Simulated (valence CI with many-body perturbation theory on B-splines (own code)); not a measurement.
# Questions on Rg¹⁰⁶⁺

Computed by relativistic CI+MBPT: three valence electrons over a frozen Dirac-Fock core [He], radial functions for each j: 9 s, 9 p, 8 d, 6 f, 3 g, 1 h, with the one-electron correlation potential Σ1 (screened to all orders), the two-electron term Σ2, the three-electron term Σ3, Breit, model QED; selected single and double excitations, second order for the rest, scaled by the run's own slope (own B-spline code, finite nucleus).

The last digits are not significant, and no measured levels were compared; by estimate large intervals hold to a few tenths of a per cent, small ones and those within an open d or f shell to about a per cent. The start configuration was taken from a lighter ion of the sequence.

Levels are named by their leading jj configuration (3d3/2^4 stands for four electrons in 3d with j = 3/2), which in mixed levels can hold well under half, so a name can repeat and another be missing.

Rates and lifetimes use the calculated energies. Strong lines usually hold to 10 to 20 %, long lifetimes can be off by a factor of two.

Q: What is the ground level?

A: (2s^2 2p1/2) J=1/2, composition 100 % 2s²2p ²P°, g = 0.527.

Q: What is the ionisation energy?

A: 51966 eV.

Q: How well does LS coupling describe the low levels?

A: Among the lowest 20 levels the leading LS term, summed over configurations, holds 77 % on average. For single configurations the figures are 76 % in LS and 99 % in jj coupling. Terms mix most in the J = 1/2 level at 37.5 Ry, where the leading one holds 46 %.

Q: Name the longest-lived excited levels whose lifetime is computed, and their main decay.

A: (2s 2p1/2^2) J=1/2 at 37.5 Ry lives 20.3 ps, mostly by E1 to (2s^2 2p1/2) J=1/2; (2s 2p1/2 2p3/2) J=5/2 at 826.0 Ry lives 3.50 ps, mostly by E2 to (2s 2p1/2^2) J=1/2.

Q: Among levels below 2592.6 Ry, which E1 lines absorb most strongly from the ground level?

A: to (2s 2p1/2 2p3/2) J=3/2 at 0.1089 nm, f = 0.392; to (2s^2 3d3/2) J=3/2 at 0.03684 nm, f = 0.387; to (2s 2p1/2 2p3/2) J=1/2 at 0.1088 nm, f = 0.202.

Timing: the run behind this took 8.1 s (wall time) on one thread of Arm Neoverse V2. The host was shared with other jobs.
